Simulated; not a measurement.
**Ligand exchange: CBrClF2 + GeH(CH3)3 → CHClF2 + Ge(CH3)3Br**

Species: CBrClF2 `FC(F)(Cl)Br`, singlet; GeH(CH3)3, singlet; CHClF2 (difluorochloromethane) `FC(F)Cl`, singlet; Ge(CH3)3Br, singlet. The partners trade Br for H: C–Br and Ge–H bonds give way to C–H and Ge–Br.

Shapes, held fixed at every level: PBE0-D4/def2-TZVP. Programs: an electronic-structure code. The zero-point and thermal change to 298 K, harmonic and unscaled (PBE0-D4/def2-TZVP), is +12.3 kJ/mol.

| level | kind | ΔH(298 K) (kJ/mol) | less CCSD(T)/def2-TZVPP |
| --- | --- | --- | --- |
| HF/def2-TZVPP | Hartree–Fock | -203.2 | -27.3 |
| PBE-D4/def2-TZVPP | GGA | -161.4 | +14.5 |
| B3LYP-D4/def2-TZVPP | global hybrid | -173.6 | +2.3 |
| BHLYP-D4/def2-TZVPP | global hybrid | -188.1 | -12.2 |
| PBE0-D4/def2-TZVPP | global hybrid | -173.8 | +2.1 |
| r2SCAN0-D4/def2-TZVPP | global hybrid | -178.7 | -2.8 |
| wB97X-V/def2-TZVPP | range-separated hybrid | -172.9 | +3.0 |
| CCSD(T)/def2-TZVPP | coupled cluster or CI | -175.9 | 0.0 |

The highest level, CCSD(T)/def2-TZVPP, gives ΔH(298 K) = -175.9 kJ/mol; the levels span -203.2 to -161.4. The column of differences is taken from that level and isn't an error. No measured value is set beside it here. Relativity is left out for Br, Ge. Outer-core shells of Br, Ge are correlated, in sets that cover them unevenly.

Run times: 32 timed runs behind this (inputs of 5 to 14 atoms) took 1.6 s to 2.8 min of wall time each (median 4.7 s), on 2 to 4 threads of AMD EPYC 7R13 or Intel Xeon Platinum 8488C (where recorded), plus one NVIDIA H100 GPU for 8 of the runs. Some hosts and some GPUs were shared, and the program was a development build.
